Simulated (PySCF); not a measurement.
Point-charge models of `C[Si](C)(C)c1ccpcc1` against its computed dipole.

Coordinates (GFN2-xTB, Å) and charges (e) from the PBE0/pcSseg-1 density (PySCF):

```csv
atom,x,y,z,Mulliken,IAO,Hirshfeld,ESP-fitted
C1,-1.828,0.004,1.631,-0.6040,-0.7191,-0.2169,-0.7011
Si2,-1.037,0.134,-0.102,+0.9960,+1.0645,+0.4096,+0.9240
C3,-1.706,-1.258,-1.224,-0.6040,-0.7192,-0.2171,-0.7364
C4,-1.468,1.824,-0.868,-0.6398,-0.7210,-0.2154,-0.7241
C5,0.845,-0.069,0.068,-0.4728,-0.2670,-0.0872,+0.2162
C6,1.347,-1.251,0.611,-0.0339,-0.1209,-0.0405,-0.5363
C7,2.682,-1.533,0.792,-0.3834,-0.3770,-0.1074,+0.1984
P8,3.996,-0.478,0.382,+0.4635,+0.3706,+0.0871,-0.2586
C9,3.096,0.863,-0.248,-0.3787,-0.3775,-0.1078,+0.2221
C10,1.723,0.934,-0.339,-0.0187,-0.1231,-0.0431,-0.5741
H11,-1.628,-0.961,2.088,+0.1332,+0.1513,+0.0385,+0.1496
H12,-1.444,0.768,2.301,+0.1394,+0.1559,+0.0402,+0.1482
H13,-2.906,0.123,1.578,+0.1333,+0.1524,+0.0398,+0.1599
H14,-1.251,-1.228,-2.209,+0.1393,+0.1559,+0.0402,+0.1582
H15,-2.781,-1.172,-1.355,+0.1333,+0.1524,+0.0398,+0.1682
H16,-1.507,-2.239,-0.802,+0.1331,+0.1513,+0.0383,+0.1594
H17,-1.108,2.646,-0.257,+0.1382,+0.1528,+0.0400,+0.1548
H18,-1.043,1.934,-1.861,+0.1381,+0.1528,+0.0401,+0.1560
H19,-2.544,1.937,-0.962,+0.1435,+0.1568,+0.0427,+0.1707
H20,0.630,-2.005,0.914,+0.0912,+0.1400,+0.0463,+0.1874
H21,2.953,-2.490,1.224,+0.1311,+0.1621,+0.0442,+0.0824
H22,3.678,1.709,-0.597,+0.1309,+0.1620,+0.0439,+0.0754
H23,1.296,1.836,-0.756,+0.0912,+0.1440,+0.0449,+0.1995
```

Problem. Compute μ = Σ q r for each scheme (1 e·Å = 4.803 D) and compare with the dipole of the full density.

Solution. The full density gives (-1.95, 0.27, -0.20) D, 1.98 D in size; dipole vectors point from the negative to the positive end.

```tsv
scheme	μx	μy	μz	size (D)	share of the full size (%)	angle to the full dipole (°)
Mulliken	0.22	-0.08	0.04	0.24	12	168
IAO	0.28	0.02	0.00	0.28	14	166
Hirshfeld	-0.42	0.09	-0.05	0.44	22	4
ESP-fitted	-1.92	0.27	-0.20	1.94	98	0
```

Problem. Which set comes closest?

Solution. Length of the difference vector: ESP-fitted 0.04 D, Hirshfeld 1.55 D, Mulliken 2.21 D, IAO 2.25 D. Closest: ESP-fitted. The schemes that divide the density aren't constrained to reproduce the dipole.

Problem. What is left for the Hirshfeld atoms' own dipoles?

Solution. The Hirshfeld atoms' densities add up to the full density, so μ = Σ q r + Σ (atomic dipoles). The atomic dipoles sum to (-1.95, 0.27, -0.20) − (-0.42, 0.09, -0.05) = (-1.53, 0.18, -0.15) D, 1.55 D in size.

Problem. With the origin at the mean of the coordinates, (0.000, 0.001, 0.000) Å, which are the largest single terms, by size, of the Mulliken dipole along the direction of the full one?

Solution. P8 -9.00, C4 -5.50, C7 +5.41, C9 +5.28, Si2 +5.02 D; all 23 atoms together -0.23 D. The single terms depend on the origin, their sum doesn't.

Problem. Give the size of the full dipole in other units.

Solution. 1.98 D = 0.779 au = 0.412 e·Å = 6.61 × 10⁻³⁰ C·m.

Isolated species at its GFN2-xTB geometry, gas phase.

Conformer computed: `[CH3:1][Si:2]([CH3:3])([CH3:4])[c:5]1[cH:6][cH:7][p:8][cH:9][cH:10]1`: C1–Si2–C5–C6 60°.

Timing: the PBE0/pcSseg-1 NMR shielding run behind this (23 atoms in its input) took 2.7 min on one thread (processor not recorded).
